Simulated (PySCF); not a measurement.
Compound: C5H13AlO.
SMILES: `C=[C](C)[AlH2-][O+](C)C`

Torsions of this conformer, `[CH2:1]=[C:2]([CH3:3])[AlH2-:4][O+:5]([CH3:6])[CH3:7]`: C1–C2–Al4–O5 -36°, C2–Al4–O5–C6 112°.

The closed-shell ground state was solved at several levels (PySCF, density fitting, gas phase, non-relativistic). The structure is a single PBE0-D3(BJ)/def2-SVP conformer in the gas phase; no vibrational or solvent corrections.

```json
{"level": "PBE0/def2-SVPD", "basis functions": "251", "total energy (Eh)": "-515.2668", "HOMO (eV)": "-6.81", "LUMO (eV)": "0.03", "gap (eV)": "6.84", "dipole (D)": "4.65"}
{"level": "PBE0/pcSseg-1", "basis functions": "191", "total energy (Eh)": "-515.4849", "HOMO (eV)": "-6.77", "LUMO (eV)": "0.16", "gap (eV)": "6.93", "dipole (D)": "4.84"}
```

Question: What might HF/pcSseg-1 (191 basis functions) give for the same quantities?

Answer: Total energy -513.5982 Eh, HOMO -9.09 eV, LUMO 3.37 eV, gap 12.46 eV, dipole 5.15 D.

Question: Over all these levels, which gives the widest orbital gap and which the narrowest?

Answer: HF/pcSseg-1 (Hartree–Fock, all exact exchange) has the widest, 12.46 eV, and PBE0/def2-SVPD (global hybrid, 25 % exact exchange) the narrowest, 6.84 eV. Functional and basis both differ between the two, so the spread mixes both effects. The HOMO need not be the same orbital at Hartree–Fock and at DFT levels.

Question: How far do the dipole and the HOMO energy spread over the levels?

Answer: The dipole runs from 4.65 to 5.15 D (mean 4.88 D) and the HOMO from -9.09 to -6.77 eV.

Wall-clock times with 20 atoms in the input: HF/pcSseg-1 NMR shielding, 16 s; PBE0/pcSseg-1 NMR shielding, 29 s; TDDFT PBE0/def2-SVPD, 5 min. They ran on one thread of Arm Neoverse V1. Each time covers all that its run computed. The hosts were shared, so the times are rough.
